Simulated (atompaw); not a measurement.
## PBEsol PAW (atompaw) dataset for K (Z = 19), scalar-relativistic all-electron reference.

| Item | Value |
| --- | --- |
| Element | K |
| Generator | atompaw 4.2.0.5 |
| Type | PAW |
| Functional | PBEsol |
| Relativity | scalar-relativistic |
| Frozen core | [Ar] |
| Valence charge | 1 |
| Reference configuration | 4s1 4p0 |
| Partial waves | 4s (bound): rc 3.00 bohr; 4s channel at 1.85 Ry: rc 3.00 bohr; 4p (bound, empty): rc 3.00 bohr; 4p channel at 2.5 Ry: rc 3.00 bohr; 3d channel at 0.2 Ry: rc 3.00 bohr; 3d channel at 2.1 Ry: rc 3.00 bohr |
| Local potential | vpsmatchnc scheme with l = 3 at 0 Ry, radius 2.45 bohr |
| Core correction | smooth core density matched at 2.10 bohr |
| Augmentation charge | sinc compensation charge, radius 2.30 bohr; PAW radius 3.00 bohr; waves and projectors: custom rrkj gramschmidtortho |

All-electron outer shells of the reference configuration (PBEsol, scalar-relativistic, ld1.x):

| shell | level (eV) | outermost node (bohr) | outermost maximum (bohr) |
| --- | --- | --- | --- |
| 3s | -35.27 | 0.48 | 1.08 |
| 3p | -18.80 | 0.45 | 1.15 |
| 4s | -2.30 | 1.59 | 4.23 |
| 4p | -0.79 | 1.88 | 5.71 |

(1) Is a potential produced?

Results:

(1) No. atompaw 4.2.0.5 stopped with "atompaw: The overlap operator has at least one negative eigenvalue!": the overlap operator built from these waves and projectors is not positive definite.

Run time: the atompaw run behind this lasted 3.4 s of wall time on one thread (processor not recorded).
